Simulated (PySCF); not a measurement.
## Rn⁷⁹⁺: ionisation energy

Rn⁷⁹⁺ [He] 2s2 2p3 [2p1/2^2 2p3/2^1, M_J = 3/2] → Rn⁸⁰⁺ [He] 2s2 2p2 [2p1/2^2, M_J = 0], as a difference of total energies. Computed with PySCF 2.14 in an uncontracted even-tempered set (16 s from 73 bohr⁻², ratio 2.4; 13 p from 94 bohr⁻², ratio 2.4; 5 d from 310 bohr⁻², ratio 2.6; 4 f from 460 bohr⁻², ratio 2.6), with the two-component X2C-1e Hamiltonian. Correlated levels: nothing frozen; the 22 highest virtual spinors dropped. "Screened" scales the spin-orbit matrix elements by Boettger's factors to mimic the two-electron term; Breit and QED terms are absent.

```tsv
method	ionisation energy (eV)
GHF (spin-free)	23880.0
GMP2 (spin-free)	23880.3
GHF (screened spin-orbit)	23018.7
GMP2 (screened spin-orbit)	23019.3
```

For this ion Breit and QED terms and the two-electron picture change, all absent here, outweigh the correlation shift from GHF to GMP2.

The spin-free rows relax to the high-spin LS determinant and lack the spin-orbit shift.

The labels give the starting determinants; with spin-orbit coupling the two ends relaxed to ⟨J²⟩ = 3.75, ⟨L²⟩ = 2.65, ⟨S²⟩ = 1.45 and ⟨J²⟩ = 0.00, ⟨L²⟩ = 1.33, ⟨S²⟩ = 1.33.

For comparison: 22990 ± 140 eV (theoretical estimate listed by NIST; NIST Atomic Spectra Database, ionization energies).
